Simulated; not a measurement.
The numbers below are computed, except where a source is named.
Charge is removed step by step from the 6s1/2 level of the curium ion Cm+, starting from [Rn] 5f7 7s2. Level of theory: Dirac Kohn-Sham, PBE, spin-unpolarised, spherical densities, point nucleus; open shells are shared between the two j in proportion to 2j + 1 (a radial shooting solver on a logarithmic mesh with Libxc functionals).

removed (e)  E - E(0) (eV)  eigenvalue (eV)  E minus straight line (eV)
0                    0.000          -63.535                       0.000
0.1                  6.414          -64.755                      -0.566
0.2                 12.951          -65.987                      -1.009
0.3                 19.612          -67.232                      -1.329
0.4                 26.398          -68.489                      -1.523
0.5                 33.310          -69.758                      -1.591
0.6                 40.350          -71.037                      -1.532
0.7                 47.518          -72.327                      -1.344
0.8                 54.816          -73.627                      -1.027
0.9                 62.244          -74.937                      -0.579
1                   69.804          -76.257                       0.000

Removing the whole electron costs 69.804 eV by Delta-SCF, against 63.535 eV from minus the eigenvalue at the starting occupation. Slater's transition state (half an electron removed) gives 69.758 eV. Integrating minus the eigenvalue over the occupation (Janak's theorem) gives 69.804 eV. The mean slope of the eigenvalue, de/dn, is 12.7 eV per electron.

Time and hardware: 11 timed runs behind this took 0.2 to 0.23 s of wall time each (median 0.21 s), on one thread (processor not recorded).
